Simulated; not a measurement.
C2H6NSi, SMILES `C=C[N+][SiH3]` (charge 1, multiplicity 3).

Z-matrix (Å, degrees):
```
N
C 1 1.2776
H 2 1.0978 1 115.93
C 2 1.4018 3 119.55 1 179.94
H 4 1.0804 2 119.30 3 0.04
H 4 1.0812 5 119.78 2 -180.00
Si 1 1.7929 2 172.70 3 -0.82
H 7 1.4693 1 104.17 2 119.67
H 7 1.4694 8 115.72 1 -113.67
H 7 1.4766 8 114.67 9 -136.96
```
Charge +1, spin multiplicity 3.

Frozen-core energies in 6-31g from the program at a geometry from B3LYP-D3(BJ)/def2-TZVP; the HF reference has <S^2> = 2.18 and the T1 diagnostic is 0.026.

```
level     energy (Ha)  difference from CCSDT(Q) (mHa)
--------  -----------  ------------------------------
HF         -422.19591                          340.40
MP2        -422.46859                           67.72
CCSD       -422.52577                           10.54
CCSD(T)    -422.53415                            2.16
CCSDT(Q)   -422.53631                            0.00
```
